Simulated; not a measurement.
What each rung costs, and what it gives

Saddle point of CH6BClF2Si, singlet (CH₃BF₂ ([CH3][B]([F])[F]) + SiH₃Cl ([SiH3][Cl]) → BClF₂ ([F][B]([F])[Cl]) + CH₆Si ([CH3][SiH3]); bonds formed: B1–Cl6, C2–Si5; bonds broken: B1–C2, Si5–Cl6), PBE0-D4/def2-TZVP structure:

```json
{"atom": "B1", "x (Å)": "-1.1649", "y (Å)": "-0.0940", "z (Å)": "-0.5299"}
{"atom": "C2", "x (Å)": "0.4920", "y (Å)": "-0.3870", "z (Å)": "-0.9002"}
{"atom": "F3", "x (Å)": "-1.9075", "y (Å)": "-0.5500", "z (Å)": "-1.5558"}
{"atom": "F4", "x (Å)": "-1.3865", "y (Å)": "1.2374", "z (Å)": "-0.2414"}
{"atom": "Si5", "x (Å)": "0.5511", "y (Å)": "0.4796", "z (Å)": "1.1306"}
{"atom": "Cl6", "x (Å)": "-1.4702", "y (Å)": "-1.1332", "z (Å)": "1.0649"}
{"atom": "H7", "x (Å)": "1.4182", "y (Å)": "1.5127", "z (Å)": "0.5139"}
{"atom": "H8", "x (Å)": "-0.3434", "y (Å)": "1.1714", "z (Å)": "2.0708"}
{"atom": "H9", "x (Å)": "1.3814", "y (Å)": "-0.5418", "z (Å)": "1.8024"}
{"atom": "H10", "x (Å)": "0.7970", "y (Å)": "0.3411", "z (Å)": "-1.6505"}
{"atom": "H11", "x (Å)": "0.2406", "y (Å)": "-1.3481", "z (Å)": "-1.3592"}
{"atom": "H12", "x (Å)": "1.3921", "y (Å)": "-0.6882", "z (Å)": "-0.3457"}
```

Barriers are electronic and count from the start structure reached by relaxing down the imaginary mode.

Program: an electronic-structure code. Basis: as named in each row. Cores are frozen in the correlated methods. B3LYP uses VWN-RPA correlation. Extrapolation: Hartree–Fock as exp(−7.88 √X), correlation as X^−2.97.

Times are rough, for one single point on 8 threads of a shared host (Arm Neoverse V2).

The estimate by CCSD(T) at an estimated basis limit (MP2 extrapolated from triple and quadruple zeta, plus CCSD(T) − MP2 in triple zeta) is 2.366 eV.

```csv
method,basis,time (s),barrier (eV),method less estimate
HF,STO-3G,under 1,4.169,1.803
PBE-D4,STO-3G,under 1,2.773,0.407
SPW92,def2-SVP,under 1,1.468,-0.897
B3LYP-D4,6-31G,under 1,2.424,0.059
PBE-D4,def2-SVP,under 1,1.910,-0.455
PBE0-D4,def2-SVP,under 1,2.066,-0.299
SPW92,def2-TZVPP,1,1.588,-0.777
PBE-D4,def2-TZVPP,2,2.012,-0.353
BLYP-D4,def2-TZVPP,2,2.370,0.005
B3LYP-D4,def2-TZVPP,2,2.466,0.100
BHLYP-D4,def2-TZVPP,2,2.643,0.278
CAM-B3LYP-D4,def2-TZVPP,3,2.492,0.126
PBE0-D4,def2-TZVPP,3,2.158,-0.207
wB97M-V,def2-SVP,3,2.120,-0.246
r2SCAN-D4,def2-TZVPP,4,2.179,-0.186
r2SCAN0-D4,def2-TZVPP,4,2.263,-0.103
B2PLYP,def2-TZVPP,5,2.510,0.145
PBE-QIDH,def2-TZVPP,5,2.262,-0.104
RPA on PBE,def2-TZVPP,5,2.360,-0.005
CCSD(T),def2-SVP,6,2.514,0.148
wB97X-V,def2-TZVPP,6,2.340,-0.025
wB97M-V,def2-TZVPP,7,2.231,-0.135
B97M-V,def2-TZVPP,8,2.373,0.007
MP2,def2-QZVPP,20,2.290,-0.075
CCSD(T),def2-TZVPP,230,2.383,0.017
```

All methods are single points on the PBE0-D4 structures.

The T1 diagnostic stays at or below 0.012.

Ligand swaps between two centres remove the fluorinated layer in thermal atomic layer etching, and scramble precursors in the gas phase.

Labels in which every atom is bracketed show which atoms are joined, not bond orders.
